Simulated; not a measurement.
`[CH3][In]([F])[Cl]` + `[SiH3]N[SiH3]` → `[F][In]([Cl])[N]([SiH3])[SiH3]` + CH₄ at 400 K and 1 bar (ligand exchange at the In–C bond).

Calculated with an electronic-structure code (gas phase, PBE0-D4/def2-TZVP geometries, no zero-point term in ΔE). CCSD(T)/CBS adds triple-zeta CCSD(T) − MP2 to the extrapolated MP2 energy (def2 sets, frozen cores). This one scheme is used for every species. Elements past krypton have def2 core potentials. For In outer-core shells are correlated without core-valence functions, which leaves a few kJ/mol of doubt a bond. One conformer a species, not always the lowest.

| species | CCSD(T)/CBS energy (Eh) | H − E (kJ/mol) | S (J/(mol·K)) |
| --- | --- | --- | --- |
| `[CH3][In]([F])[Cl]` | -789.33016 | 130.9 | 394.7 |
| `[SiH3]N[SiH3]` | -637.10515 | 203.4 | 366.8 |
| `[F][In]([Cl])[N]([SiH3])[SiH3]` | -1385.98629 | 203.7 | 514.2 |
| CH₄ | -40.46206 | 131.3 | 197.2 |

H − E and S are ideal-gas, rigid-rotor, harmonic terms from PBE0-D4/def2-TZVP, for one conformer and one mirror image of each species. 1 Eh = 2625.50 kJ/mol, R = 8.31446 J/(mol·K).

**Question.** By hand: ΔE, ΔH, ΔS and ΔG.

**Answer.** ΔE = (-1385.98629) + (-40.46206) − (-789.33016) − (-637.10515) = -0.01304 Eh = -34.2 kJ/mol. Δ(H − E) = 203.7 + 131.3 − 130.9 − 203.4 = 0.7, so ΔH = -33.5 kJ/mol. ΔS = 514.2 + 197.2 − 394.7 − 366.8 = -50.1 J/(mol·K). ΔG = -33.5 − 400 × (-50.1)/1000 = -13.5 kJ/mol.

**Question.** By hand: the equilibrium constant, and the temperature at which ΔG would vanish if ΔH and ΔS stayed fixed.

**Answer.** log₁₀ K = −ΔG/(RT ln 10) = 1.8. ΔG = 0 at ΔH/ΔS = 669 K.

TΔS isn't small against ΔH here. A doubt of 5 kJ/mol in ΔE shifts log₁₀ K by 0.7 here. Other conformers and mirror images would add mixing entropy, several J/(mol·K) or more a flexible species. Modes under 60 cm⁻¹, often nearly free rotors, make the harmonic entropy too high. These are equilibria of isolated gas molecules and say nothing of rates. Largest T1 diagnostic: 0.015 (customary marks: 0.02 for closed shells, 0.045 for open ones).

Wall times of runs on species here (5 to 12 atoms): PBE0-D4/def2-TZVP relaxation (4 runs), 0.85 to 63 s each on 2 to 4 threads, plus one NVIDIA H100 GPU for one of the runs; PBE0-D4/def2-TZVP vibrational analysis (4 runs), 1.7 s to 2.8 min each on 2 to 4 threads, plus one NVIDIA H100 GPU for one of the runs. The processor was AMD EPYC 7R13 (where recorded). Some hosts and some GPUs were shared with other jobs. The program was a development build.
